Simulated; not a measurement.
## Ligand exchange: C2H6MgO + C2H4O2 → CH4MgO2 + C3H6O

Gas-phase species: C2H6MgO `C[O][Mg][CH3]`, singlet; C2H4O2 (acetic acid) `CC(=O)O`, singlet; CH4MgO2 `C[O][Mg][OH]`, singlet; C3H6O (acetone) `CC(C)=O`, singlet. The partners trade CH3 for OH: Mg–CH3 and C–OH bonds give way to Mg–OH and C–CH3.

Shapes, held fixed at every level: PBE0-D4/def2-TZVP. Flexible molecules stand in one conformer, not always the lowest. Programs: an electronic-structure code. Electronic energies: no zero-point or thermal term.

```tsv
level	kind	ΔE (kJ/mol)	less CCSD(T)/def2-TZVPP
BHLYP-D4/def2-TZVPP	global hybrid	-80.5	-4.3
r2SCAN0-D4/def2-TZVPP	global hybrid	-73.6	+2.6
wB97X-V/def2-TZVPP	range-separated hybrid	-74.3	+1.9
B2PLYP/def2-TZVPP	double hybrid	-76.6	-0.4
MP2/def2-SVP	perturbation theory	-81.2	-5.0
CCSD/def2-SVP	coupled cluster or CI	-80.3	-4.1
CCSD/def2-TZVPP	coupled cluster or CI	-80.0	-3.8
CCSD(T)/def2-TZVPP	coupled cluster or CI	-76.2	0.0
```

The highest level, CCSD(T)/def2-TZVPP, gives ΔE = -76.2 kJ/mol; the levels span -81.2 to -73.6. The column of differences is taken from that level and isn't an error. No measured value is set beside it here. Outer-core shells of Mg are correlated, in sets that cover them unevenly. Sets without diffuse functions underbind ionic bonds of s-block metals.

Run times: 26 timed runs behind this (inputs of 8 to 10 atoms) took 1.1 s to 2.7 min of wall time each (median 4.9 s), on 2 threads of AMD EPYC 7R13 (where recorded), plus one NVIDIA H100 GPU for one of the runs. Some hosts and some GPUs were shared, so the times are rough. The program was a development build.
